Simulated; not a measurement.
# Ligand exchange: CuF + SiH(NH2)(SiH3)2 → CuNH2 + SiH(SiH3)2F

Species: CuF (fluorocopper), singlet; SiH(NH2)(SiH3)2, singlet; CuNH2 `[NH2][Cu]`, singlet; SiH(SiH3)2F, singlet. The partners trade F for NH2: Cu–F and Si–NH2 bonds give way to Cu–NH2 and Si–F.

Shapes, held fixed at every level: PBE0-D4/def2-TZVP. Flexible molecules stand in one conformer, not always the lowest. Programs: an electronic-structure code. The zero-point and thermal change to 298 K, harmonic and unscaled (PBE0-D4/def2-TZVP), is -1.9 kJ/mol.

(1) Estimate ΔH(298 K) of this reaction.

Answers

(1) wB97M-V/def2-TZVPP gives ΔH(298 K) = -26.5 kJ/mol; the levels span -45.6 to +18.3. They disagree on the sign: 2 of 7 are positive. The median of the levels is -30.4. No measured value is set beside it here. Relativity is left out for Cu. Core time is wall time times threads, on shared x86 and Arm servers, and rough.

| level | kind | ΔH(298 K) (kJ/mol) | core time (sum over the molecules) |
| --- | --- | --- | --- |
| HF/def2-SVP | Hartree–Fock | +18.3 | – |
| HF/def2-TZVPP | Hartree–Fock | +4.2 | – |
| PBE-D4/def2-TZVPP | GGA | -45.6 | 17 s |
| B3LYP-D4/def2-TZVPP | global hybrid | -36.4 | 29 s |
| PBE0-D4/def2-TZVPP | global hybrid | -30.7 | 19 s |
| r2SCAN0-D4/def2-TZVPP | global hybrid | -30.4 | 30 s |
| wB97M-V/def2-TZVPP | range-separated hybrid | -26.5 | 76 s |

Time and hardware: 32 timed runs behind this (inputs of 2 to 13 atoms) took 0.4 s to 1.8 min of wall time each (median 2 s), on 2 to 4 threads of various AMD EPYC and Arm Neoverse processors (where recorded). Some hosts were shared, and the program was a development build.
